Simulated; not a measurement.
# Nudged elastic band run: BrClH3InO2

The input (input.yaml):

```yaml
crystal:
  periodic: [false, false, false]
  atoms:
    - { symbol: In, position_ang: [0.07709, 0.51621, -0.169132] }
    - { symbol: O, position_ang: [-0.160505, -0.027641, 2.073448] }
    - { symbol: H, position_ang: [-1.069959, -0.357509, 2.152377] }
    - { symbol: O, position_ang: [1.512823, -0.642626, -0.905465] }
    - { symbol: H, position_ang: [2.362917, -0.186108, -0.915246] }
    - { symbol: Cl, position_ang: [-2.159015, -0.157608, -0.478078] }
    - { symbol: Br, position_ang: [0.486198, 2.913486, 0.406731] }
    - { symbol: H, position_ang: [-0.131849, 0.803696, 2.571766] }
basis:
  gaussian: { orbitals: def2-SVP }
hamiltonian:
  xc: pbe0
neb:
  order_check: false
  images: 7
  f_tol: 0.05
  max_iterations: 60
  final_atoms:
    - { symbol: In, position_ang: [0.23481646, 0.71613718, -0.10139222] }
    - { symbol: O, position_ang: [-0.12453919, 0.01291754, 2.07967787] }
    - { symbol: H, position_ang: [-1.02934781, -0.3367352, 2.0276096] }
    - { symbol: O, position_ang: [1.90403828, -0.14399231, -0.750395] }
    - { symbol: H, position_ang: [1.71896401, -1.00320719, -1.14970007] }
    - { symbol: Cl, position_ang: [-1.87097163, -0.27666175, -0.56758883] }
    - { symbol: Br, position_ang: [0.24838356, 3.11807385, 0.5226504] }
    - { symbol: H, position_ang: [-0.16364368, 0.77536788, 2.67553925] }
  initial_path:
    images:
      - { positions_ang: [[0.07709, 0.51621, -0.169132], [-0.160505, -0.027641, 2.073448], [-1.069959, -0.357509, 2.152377], [1.512823, -0.642626, -0.905465], [2.362917, -0.186108, -0.915246], [-2.159015, -0.157608, -0.478078], [0.486198, 2.913486, 0.406731], [-0.131849, 0.803696, 2.571766]] }
      - { positions_ang: [[0.06147571, 0.38869724, -0.12842651], [-0.1266092, -0.02665248, 2.13837732], [-1.03654354, -0.34834137, 2.27706798], [1.57320809, -0.47181082, -0.92201847], [2.28945073, -0.36591723, -0.96977485], [-2.13857827, -0.11945391, -0.67408217], [0.38823735, 2.87599554, 0.54282862], [-0.09294087, 0.92938303, 2.47242908]] }
      - { positions_ang: [[0.04586142, 0.26118447, -0.08772101], [-0.09271339, -0.02566396, 2.20330664], [-1.00312808, -0.33917373, 2.40175895], [1.63359318, -0.30099564, -0.93857195], [2.21598446, -0.54572647, -1.02430369], [-2.11814155, -0.08129982, -0.87008634], [0.2902767, 2.83850508, 0.67892624], [-0.05403275, 1.05507006, 2.37309216]] }
      - { positions_ang: [[0.03024714, 0.13367171, -0.04701552], [-0.05881759, -0.02467544, 2.26823596], [-0.96971262, -0.3300061, 2.52644993], [1.69397827, -0.13018046, -0.95512542], [2.1425182, -0.7255357, -1.07883254], [-2.09770482, -0.04314573, -1.06609051], [0.19231605, 2.80101462, 0.81502386], [-0.01512462, 1.18075709, 2.27375524]] }
      - { positions_ang: [[0.01463285, 0.00615895, -0.00631002], [-0.02492179, -0.02368692, 2.33316527], [-0.93629716, -0.32083847, 2.6511409], [1.75436336, 0.04063472, -0.9716789], [2.06905193, -0.90534494, -1.13336139], [-2.0772681, -0.00499163, -1.26209468], [0.0943554, 2.76352417, 0.95112148], [0.02378351, 1.30644412, 2.17441832]] }
      - { positions_ang: [[0.06967875, 0.18365351, -0.03008057], [-0.04982614, -0.0145358, 2.26979342], [-0.95955982, -0.32481265, 2.49525808], [1.79178209, -0.00552204, -0.91635792], [1.98152995, -0.9298105, -1.13744606], [-2.02569398, -0.07290916, -1.08846822], [0.13286244, 2.85216159, 0.84400371], [-0.02307329, 1.17367506, 2.29969855]] }
      - { positions_ang: [[0.12472466, 0.36114807, -0.05385112], [-0.07473049, -0.00538469, 2.20642157], [-0.98282249, -0.32878684, 2.33937525], [1.82920082, -0.0516788, -0.86103695], [1.89400797, -0.95427607, -1.14153073], [-1.97411986, -0.14082669, -0.91484175], [0.17136948, 2.94079901, 0.73688594], [-0.06993009, 1.040906, 2.42497879]] }
      - { positions_ang: [[0.17977056, 0.53864262, -0.07762167], [-0.09963484, 0.00376643, 2.14304972], [-1.00608515, -0.33276102, 2.18349242], [1.86661955, -0.09783556, -0.80571598], [1.80648599, -0.97874163, -1.1456154], [-1.92254575, -0.20874422, -0.74121529], [0.20987652, 3.02943643, 0.62976817], [-0.11678688, 0.90813694, 2.55025902]] }
      - { positions_ang: [[0.23481646, 0.71613718, -0.10139222], [-0.12453919, 0.01291754, 2.07967787], [-1.02934781, -0.3367352, 2.0276096], [1.90403828, -0.14399231, -0.750395], [1.71896401, -1.00320719, -1.14970007], [-1.87097163, -0.27666175, -0.56758883], [0.24838356, 3.11807385, 0.5226504], [-0.16364368, 0.77536788, 2.67553925]] }
```

Command:

```bash
$ dft run input.yaml --threads 4 --pin off --max-ram 5120MiB --backend cpu --events-out ev --progress --plain --runs-dir out
```

Output, in part (warnings, iteration lines, the closing report on the highest movable image, with atoms numbered from 0):

```
NEB end point (image 0): max|allowed force component| = 2.249e-2 eV/Å (the criterion of neb.relax_end_points is 1.000e-2)
NEB end point (image 8): max|allowed force component| = 2.381e-2 eV/Å (the criterion of neb.relax_end_points is 1.000e-2)
NEB iter   1: max|band force component| = 5.725e1 eV/Å  barrier→ = 7.5690 eV  barrier← = 7.5707 eV  Δτ_max = 0.2000 Å  (254 SCF iters)
NEB iter   2: max|band force component| = 4.543e0 eV/Å  barrier→ = 1.1816 eV  barrier← = 1.1833 eV  Δτ_max = 0.1972 Å  (250 SCF iters)
NEB iter   3: max|band force component| = 2.533e0 eV/Å  barrier→ = 0.8875 eV  barrier← = 0.8893 eV  Δτ_max = 0.2000 Å  (215 SCF iters)
NEB iter   4: max|band force component| = 2.392e0 eV/Å  barrier→ = 0.5622 eV  barrier← = 0.5640 eV  Δτ_max = 0.2000 Å  (228 SCF iters)
NEB iter   5: max|band force component| = 6.760e0 eV/Å  barrier→ = 0.6518 eV  barrier← = 0.6535 eV  Δτ_max = 0.1004 Å  (227 SCF iters)
NEB iter   6: max|band force component| = 1.081e0 eV/Å  barrier→ = 0.2358 eV  barrier← = 0.2376 eV  Δτ_max = 0.1998 Å  (215 SCF iters)
NEB iter   7: max|band force component| = 8.830e-1 eV/Å  barrier→ = 0.1495 eV  barrier← = 0.1513 eV  Δτ_max = 0.1959 Å  (218 SCF iters)
NEB iter   8: max|band force component| = 5.282e-1 eV/Å  barrier→ = 0.0889 eV  barrier← = 0.0907 eV  Δτ_max = 0.1993 Å  (218 SCF iters)
NEB iter   9: max|band force component| = 4.519e0 eV/Å  barrier→ = 0.3206 eV  barrier← = 0.3223 eV  Δτ_max = 0.0996 Å  (217 SCF iters)
NEB iter  10: max|band force component| = 7.824e-1 eV/Å  barrier→ = 0.0912 eV  barrier← = 0.0929 eV  Δτ_max = 0.0818 Å  (215 SCF iters)
NEB iter  11: max|band force component| = 4.480e-1 eV/Å  barrier→ = 0.0682 eV  barrier← = 0.0699 eV  CI = image 4  Δτ_max = 0.0482 Å  (225 SCF iters)
NEB iter  12: max|band force component| = 2.445e-1 eV/Å  barrier→ = 0.0662 eV  barrier← = 0.0680 eV  CI = image 4  Δτ_max = 0.0425 Å  (219 SCF iters)
NEB iter  13: max|band force component| = 8.370e-2 eV/Å  barrier→ = 0.0655 eV  barrier← = 0.0673 eV  CI = image 4  Δτ_max = 0.0295 Å  (220 SCF iters)
NEB iter  14: max|band force component| = 5.252e-2 eV/Å  barrier→ = 0.0654 eV  barrier← = 0.0671 eV  CI = image 4  Δτ_max = 0.0115 Å  (211 SCF iters)
NEB iter  15: max|band force component| = 1.068e-2 eV/Å  barrier→ = 0.0653 eV  barrier← = 0.0670 eV  CI = image 4  Δτ_max = 0.0000 Å  (390 SCF iters)
Total energy: -91857.31852715 eV, -3375.6941927460 hartree
Atom 0 at     0.106478     0.720651    -0.204586 Å, force    -0.001932     0.000085     0.003572 eV/Å
Atom 1 at    -0.061855    -0.097706     1.967207 Å, force    -0.000393     0.000907    -0.002731 eV/Å
Atom 2 at    -0.973286    -0.435631     1.953543 Å, force    -0.001124    -0.005784    -0.004008 eV/Å
Atom 3 at     1.623161    -0.197318    -1.107840 Å, force    -0.000477     0.000367    -0.007775 eV/Å
Atom 4 at     2.119613    -0.753411    -0.495650 Å, force     0.001446    -0.000612     0.004996 eV/Å
Atom 5 at    -2.087983    -0.121787    -0.493777 Å, force     0.001024     0.002497     0.000274 eV/Å
Atom 6 at     0.261007     3.089613     0.543179 Å, force    -0.000376    -0.004343    -0.000642 eV/Å
Atom 7 at    -0.069435     0.657489     2.574325 Å, force     0.001831     0.006883     0.006313 eV/Å
Dipole moment:     0.050241    -0.291961     0.897978 e Å
```

The run converged. A vibrational analysis at the climbing image gives one clearly imaginary mode, 215i cm⁻¹: a first-order saddle point.

Final band:

```csv
image,path coordinate (Å),energy (kJ/mol)
0,0.00,0.0
1,0.28,0.7
2,0.55,2.8
3,0.83,5.2
4,1.10,6.3
5,1.39,5.2
6,1.67,2.6
7,1.96,0.5
8,2.25,-0.2
```

The run took 3.7 min on 4 threads of Arm Neoverse V2, on a shared host, peak memory 0.33 GiB.
